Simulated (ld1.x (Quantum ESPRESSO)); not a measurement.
**magnesium: TM pseudisation with PBE, scalar-relativistic reference atom.**

The input file (ld1.x (Quantum ESPRESSO) 7.5):

```
&input
   title='Mg', zed=12., rel=1, dft='PBE', iswitch=3,
   config='[Ne] 3s2 3p0',
   nld=2, rlderiv=1.05, eminld=-8.0, emaxld=5.0, deld=0.04
 /
 &inputp
   pseudotype=2, tm=.true., lloc=0,
   nlcc=.false.,
   file_pseudopw='Mg.UPF', file_wfcaegen='ae.wfc', file_wfcncgen='nc.wfc', file_beta='beta', file_chi='chi'
 /
2
2P  2  1   6.00   0.00  0.80  0.80  0.0
2S  1  0   2.00   0.00  0.95  0.95  0.0
 &test
   configts(1)='2s2 2p6 3s2 3p0'
 /
```

Command:

```bash
ld1.x < Mg.in > Mg.out
```

The program printed (shortened: banner, matrices, multipoles, cross overlaps and the repeated all-electron block are left out):

```
Program LD1 v.7.5
     --------------------------- All-electron run ----------------------------

     Mg
     scalar relativistic calculation

     atomic number is 12.00
     dft =PBE   lsd =0 sic =0 latt =0  beta=0.20 tr2=1.0E-14
     Exchange-correlation= PBE
                           (   1   4   3   4   0   0   0)
     mesh =1129 r(mesh) = 100.99726 a.u. xmin = -7.00 dx = 0.01250
     1 Ry =  13.60569312 eV, c = 137.03599908

     n l     nl                  e(Ry)          e(Ha)          e(eV)
     1 0     1S 1( 2.00)       -92.5826       -46.2913     -1259.6501
     2 0     2S 1( 2.00)        -5.8685        -2.9343       -79.8453
     2 1     2P 1( 6.00)        -3.4260        -1.7130       -46.6137
     3 0     3S 1( 2.00)        -0.3458        -0.1729        -4.7054
     3 1     3P 1( 0.00)        -0.0978        -0.0489        -1.3300

     final scf error:  8.8E-15 reached in  33 iterations

     Etot =    -400.560618 Ry,    -200.280309 Ha,   -5449.904849 eV

     Ekin =     401.022627 Ry,     200.511314 Ha,    5456.190804 eV
     Encl =    -960.774890 Ry,    -480.387445 Ha,  -13072.008314 eV
     Eh   =     191.866635 Ry,      95.933317 Ha,    2610.478556 eV
     Exc  =     -32.674991 Ry,     -16.337495 Ha,    -444.565895 eV

     normalization and overlap integrals

     s(1S/1S) =  1.000000  <r> =   0.1306  <r2> =    0.0230  r(max) =   0.0854
     s(2S/2S) =  1.000000  <r> =   0.6972  <r2> =    0.5856  r(max) =   0.5434
     s(2P/2P) =  1.000000  <r> =   0.6894  <r2> =    0.6113  r(max) =   0.4796
     s(3S/3S) =  1.000000  <r> =   3.1504  <r2> =   11.6544  r(max) =   2.5602
     s(3P/3P) =  1.000000  <r> =   4.5936  <r2> =   25.5117  r(max) =   3.4559

     ------------------------ End of All-electron run ------------------------

     --------------------- Generating NC pseudopotential ---------------------

      Generating local pot.: lloc=0, matching radius rcloc =   0.9500

      Wfc   2P  rcut= 0.791  Using Troullier-Martins method

     ------------------- End of pseudopotential generation -------------------

     Computing logarithmic derivative in   1.04745
     Computing logarithmic derivative in   1.04745
     Computing the partial wave expansion
       no projector for channel:   0
     R is outside the sphere for l=    1 j= 0.00

     ---------------------- Testing the pseudopotential ----------------------

     Mg
     scalar relativistic calculation

     atomic number is 12.00   valence charge is 10.00
     dft =PBE   lsd =0 sic =0 latt =0  beta=0.20 tr2=1.0E-14
     mesh =1129 r(mesh) = 100.99726 xmin = -7.00 dx = 0.01250

     n l     nl             e AE (Ry)        e PS (Ry)    De AE-PS (Ry)
     1 0     2S   1( 2.00)       -5.86852       -5.86855        0.00003
     2 1     2P   1( 6.00)       -3.42605       -3.42612        0.00007
     2 0     3S   1( 2.00)       -0.34584       -0.35271        0.00687  !
     3 1     3P   1( 0.00)       -0.09776       -0.09842        0.00066

     eps = 5.5E-15  iter = 28

     Etot =    -400.560618 Ry,    -200.280309 Ha,   -5449.904849 eV
     Etotps =  -126.555314 Ry,     -63.277657 Ha,   -1721.872759 eV

     Ekin =      94.388695 Ry,      47.194348 Ha,    1284.223619 eV
     Encl =    -256.697066 Ry,    -128.348533 Ha,   -3492.541502 eV
     Ehrt =      98.607733 Ry,      49.303866 Ha,    1341.626552 eV
     Ecxc =     -16.974460 Ry,      -8.487230 Ha,    -230.949294 eV
     Epseu=     -45.880216 Ry,     -22.940108 Ha,    -624.232133 eV

     ---------------------- End of pseudopotential test ----------------------
```

Generation and configuration tests took about 2.3 s on one core of a shared server CPU.

Transferability test of the new file with ld1.x, input:

```
&input
   title='Mg', zed=12., rel=1, dft='PBE', iswitch=2,
   config='[Ne] 3s2 3p0'
 /
 &test
   file_pseudo='Mg.UPF', nconf=8,
   configts(1)='2s2 2p6 3s2 3p0',
   configts(2)='2s2 2p6 3s1 3p0',
   configts(3)='2s2 2p6 3s0 3p0',
   configts(4)='2s2 2p6 3s1.5 3p0',
   configts(5)='2s2 2p5 3s2 3p0',
   configts(6)='2s1 2p6 3s2 3p0',
   configts(7)='2s2 2p6 3s0 3p1',
   configts(8)='2s2 2p6 3s1 3p1'
 /
```

```bash
ld1.x < Mg.test.in > Mg.test.out
```

Pseudopotential blocks of its output, shortened (energy terms left out):

```
     ---------------------- Testing the pseudopotential ----------------------

     n l     nl             e AE (Ry)        e PS (Ry)    De AE-PS (Ry)
     1 0     2S   1( 2.00)       -5.86852       -5.86855        0.00003
     2 1     2P   1( 6.00)       -3.42605       -3.42612        0.00007
     2 0     3S   1( 2.00)       -0.34584       -0.35271        0.00687  !
     3 1     3P   1( 0.00)       -0.09776       -0.09842        0.00066

     eps = 5.0E-15  iter = 28

     Etot =    -400.560618 Ry,    -200.280309 Ha,   -5449.904849 eV
     Etotps =  -126.555314 Ry,     -63.277657 Ha,   -1721.872759 eV

     ---------------------- End of pseudopotential test ----------------------

          ---------------------- Testing the pseudopotential ----------------------

     n l     nl             e AE (Ry)        e PS (Ry)    De AE-PS (Ry)
     1 0     2S   1( 2.00)       -6.53511       -6.54383        0.00872  !
     2 1     2P   1( 6.00)       -4.09209       -4.10090        0.00881  !
     2 0     3S   1( 1.00)       -0.83627       -0.84920        0.01293  !
     3 1     3P   1( 0.00)       -0.51801       -0.52170        0.00368

     eps = 3.6E-15  iter = 28

     Etot =    -399.975562 Ry,    -199.987781 Ha,   -5441.944747 eV
     Etotps =  -125.960507 Ry,     -62.980254 Ha,   -1713.780010 eV
     dEtot_ae =       0.585057 Ry
     dEtot_ps =       0.594806 Ry,   Delta E=      -0.009749 Ry

     ---------------------- End of pseudopotential test ----------------------

          ---------------------- Testing the pseudopotential ----------------------

     n l     nl             e AE (Ry)        e PS (Ry)    De AE-PS (Ry)
     1 0     2S   1( 2.00)       -7.34754       -7.36929        0.02176  !
     2 1     2P   1( 6.00)       -4.90276       -4.92485        0.02209  !
     2 0     3S   1( 0.00)       -1.34541       -1.36929        0.02388  !
     3 1     3P   1( 0.00)       -0.94730       -0.95733        0.01004  !

     eps = 1.6E-16  iter = 18

     Etot =    -398.871176 Ry,    -199.435588 Ha,   -5426.918820 eV
     Etotps =  -124.838652 Ry,     -62.419326 Ha,   -1698.516382 eV
     dEtot_ae =       1.689442 Ry
     dEtot_ps =       1.716662 Ry,   Delta E=      -0.027220 Ry

     ---------------------- End of pseudopotential test ----------------------

          ---------------------- Testing the pseudopotential ----------------------

     n l     nl             e AE (Ry)        e PS (Ry)    De AE-PS (Ry)
     1 0     2S   1( 2.00)       -6.18174       -6.18573        0.00399
     2 1     2P   1( 6.00)       -3.73906       -3.74311        0.00405
     2 0     3S   1( 1.50)       -0.58208       -0.59174        0.00966  !
     3 1     3P   1( 0.00)       -0.29702       -0.29902        0.00200

     eps = 5.3E-15  iter = 28

     Etot =    -400.329531 Ry,    -200.164766 Ha,   -5446.760749 eV
     Etotps =  -126.320104 Ry,     -63.160052 Ha,   -1718.672572 eV
     dEtot_ae =       0.231087 Ry
     dEtot_ps =       0.235209 Ry,   Delta E=      -0.004122 Ry

     ---------------------- End of pseudopotential test ----------------------

          ---------------------- Testing the pseudopotential ----------------------

     n l     nl             e AE (Ry)        e PS (Ry)    De AE-PS (Ry)
     1 0     2S   1( 2.00)       -7.64802       -7.63665       -0.01137  !
     2 1     2P   1( 5.00)       -5.23439       -5.20490       -0.02949  !
     2 0     3S   1( 2.00)       -1.04395       -1.06051        0.01655  !
     3 1     3P   1( 0.00)       -0.66056       -0.66083        0.00026

     eps = 3.1E-15  iter = 28

     Etot =    -396.257874 Ry,    -198.128937 Ha,   -5391.363029 eV
     Etotps =  -122.265251 Ry,     -61.132626 Ha,   -1663.503487 eV
     dEtot_ae =       4.302744 Ry
     dEtot_ps =       4.290062 Ry,   Delta E=       0.012682 Ry

     ---------------------- End of pseudopotential test ----------------------

          ---------------------- Testing the pseudopotential ----------------------

     n l     nl             e AE (Ry)        e PS (Ry)    De AE-PS (Ry)
     1 0     2S   1( 1.00)       -7.61916       -7.61280       -0.00636  !
     2 1     2P   1( 6.00)       -5.19258       -5.18442       -0.00816  !
     2 0     3S   1( 2.00)       -1.04357       -1.06018        0.01661  !
     3 1     3P   1( 0.00)       -0.65925       -0.66074        0.00148

     eps = 4.8E-15  iter = 27

     Etot =    -393.837640 Ry,    -196.918820 Ha,   -5358.434074 eV
     Etotps =  -119.835357 Ry,     -59.917679 Ha,   -1630.443099 eV
     dEtot_ae =       6.722978 Ry
     dEtot_ps =       6.719956 Ry,   Delta E=       0.003022 Ry

     ---------------------- End of pseudopotential test ----------------------

          ---------------------- Testing the pseudopotential ----------------------

     n l     nl             e AE (Ry)        e PS (Ry)    De AE-PS (Ry)
     1 0     2S   1( 2.00)       -6.66908       -6.68571        0.01663  !
     2 1     2P   1( 6.00)       -4.22470       -4.24220        0.01750  !
     2 0     3S   1( 0.00)       -0.89735       -0.91358        0.01624  !
     3 1     3P   1( 1.00)       -0.57386       -0.57993        0.00607  !

     eps = 3.9E-15  iter = 28

     Etot =    -399.654539 Ry,    -199.827269 Ha,   -5437.577007 eV
     Etotps =  -125.629766 Ry,     -62.814883 Ha,   -1709.280048 eV
     dEtot_ae =       0.906080 Ry
     dEtot_ps =       0.925547 Ry,   Delta E=      -0.019468 Ry

     ---------------------- End of pseudopotential test ----------------------

          ---------------------- Testing the pseudopotential ----------------------

     n l     nl             e AE (Ry)        e PS (Ry)    De AE-PS (Ry)
     1 0     2S   1( 2.00)       -6.02101       -6.02717        0.00616  !
     2 1     2P   1( 6.00)       -3.57762       -3.58427        0.00665  !
     2 0     3S   1( 1.00)       -0.41683       -0.42632        0.00949  !
     3 1     3P   1( 1.00)       -0.15220       -0.15426        0.00207

     eps = 5.9E-15  iter = 28

     Etot =    -400.304013 Ry,    -200.152006 Ha,   -5446.413551 eV
     Etotps =  -126.291886 Ry,     -63.145943 Ha,   -1718.288642 eV
     dEtot_ae =       0.256606 Ry
     dEtot_ps =       0.263428 Ry,   Delta E=      -0.006822 Ry

     ---------------------- End of pseudopotential test ----------------------
```
